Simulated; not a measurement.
A set of 12 reactions (atomization), with CCSD(T)/CBS values in kJ/mol:

```csv
reaction,ΔE
`[AlH2][NH][SiH2][SiH3]` → Al• + 8 H• + N• + 2 Si•,3585.3
`BN([SiH3])[SiH2]Cl` → B• + Cl• + 7 H• + N• + 2 Si•,4016.4
`F[SiH]1CC[S][Zn]1` → 2 C• + F• + 5 H• + S• + Si• + Zn (atom),3833.3
`C[SiH]1[CH2][Al]1[SH]` → Al• + 2 C• + 7 H• + S• + Si•,4078.6
`N#CB(C#N)C#N` → B• + 3 C• + 3 N•,3753.0
`C=C1O[SiH2]C1N` → 3 C• + 7 H• + N• + O• + Si•,5106.5
`CSC#[C][AlH2]` → Al• + 3 C• + 5 H• + S•,3666.2
`[OH][AlH][CH2]O[SiH3]` → Al• + C• + 7 H• + 2 O• + Si•,4165.9
`NC/C=C\F` → 3 C• + F• + 6 H• + N•,4326.0
`CNC(N)=O` → 2 C• + 6 H• + 2 N• + O•,4350.0
`C[As]1N[SiH2]1` → As• + C• + 6 H• + N• + Si•,3246.6
`NC1(F)C=N1` → 2 C• + F• + 3 H• + 2 N•,3152.8
```

Gas-phase electronic energies from the program, PBE0-D4/def2-TZVP geometries. CCSD(T)/CBS adds triple-zeta CCSD(T) − MP2 to the extrapolated MP2 energy (def2 sets, frozen cores). This one scheme is used for every species, atoms too. DFT in def2-TZVPP. B3LYP here is the variant with VWN-RPA as its local correlation; programs differ in this. No spin–orbit coupling; open shells (•) take unrestricted orbitals. Spin–orbit coupling would lower the free atoms: a little for Al, B, C, Cl, F, O, S, Si. For As outer-core shells are correlated without core-valence functions, so the limit isn't a true one: a few kJ/mol of doubt a bond, and 10 to 20 or more in all where bonds break to atoms. Scalar relativity is left out up to krypton. One conformer a species, not always the lowest.

(1) Give the mean, mean absolute and largest difference (level minus CCSD(T)/CBS, kJ/mol) for: r2SCAN-D4, PBE0-D4, B2PLYP, PBE, PBE0, B3LYP, HF/def2-TZVPP, SCS-MP2/def2-TZVPP, CCSD/def2-TZVPP, CCSD(T)/def2-TZVPP, HF/def2-QZVPP, MP2/def2-QZVPP, SCS-MP2/def2-QZVPP, MP2/CBS(def2). (An estimate is asked.)

The largest T1 diagnostic in the set is 0.018, for Al• (customary mark 0.045).

CCSD(T)/CBS is a level of theory with its own doubt, and the functionals carry their triple-zeta basis error, so these figures describe this set and don't rank the functionals.

Results:

(1) The calculation gave: 
```json
{"level": "r2SCAN-D4", "mean": "11.4", "mean absolute": "17.0", "largest": "34.2"}
{"level": "PBE0-D4", "mean": "10.8", "mean absolute": "38.6", "largest": "77.4"}
{"level": "B2PLYP", "mean": "-37.5", "mean absolute": "45.2", "largest": "-69.9"}
{"level": "PBE", "mean": "73.8", "mean absolute": "97.1", "largest": "269.4"}
{"level": "PBE0", "mean": "-9.0", "mean absolute": "37.8", "largest": "-88.6"}
{"level": "B3LYP", "mean": "-31.1", "mean absolute": "38.6", "largest": "-91.0"}
{"level": "HF/def2-TZVPP", "mean": "-1157.3", "mean absolute": "1157.3", "largest": "-1507.9"}
{"level": "SCS-MP2/def2-TZVPP", "mean": "-52.5", "mean absolute": "59.9", "largest": "-82.2"}
{"level": "CCSD/def2-TZVPP", "mean": "-184.4", "mean absolute": "184.4", "largest": "-246.0"}
{"level": "CCSD(T)/def2-TZVPP", "mean": "-114.9", "mean absolute": "114.9", "largest": "-145.9"}
{"level": "HF/def2-QZVPP", "mean": "-1150.2", "mean absolute": "1150.2", "largest": "-1499.1"}
{"level": "MP2/def2-QZVPP", "mean": "29.1", "mean absolute": "45.6", "largest": "169.4"}
{"level": "SCS-MP2/def2-QZVPP", "mean": "25.0", "mean absolute": "27.1", "largest": "129.5"}
{"level": "MP2/CBS(def2)", "mean": "75.6", "mean absolute": "79.0", "largest": "219.3"}
```

Wall times of runs on species here (7 to 13 atoms): PBE0-D4/def2-TZVPP single point (12 runs), 1 to 11 s each on 2 to 4 threads, plus one NVIDIA H100 GPU for one of the runs; r2SCAN-D4/def2-TZVPP single point (12 runs), 1.6 to 7 s each on 2 to 4 threads, plus one NVIDIA H100 GPU for one of the runs; MP2/def2-QZVPP single point (11 runs), 7 to 34 s each on 2 to 4 threads; PBE0-D4/def2-TZVP relaxation (12 runs), 13 to 76 s each on 2 to 4 threads, plus one NVIDIA H100 GPU for one of the runs; CCSD(T)/def2-TZVPP single point (11 runs), 26 s to 14 min each on 2 to 4 threads; PBE0-D4/def2-TZVP vibrational analysis (7 runs), 39 s to 4.1 min each on 2 to 4 threads, plus one NVIDIA H100 GPU for one of the runs. They ran on various AMD EPYC and Arm Neoverse processors (where recorded). Some hosts and some GPUs were shared, and the program was a development build.
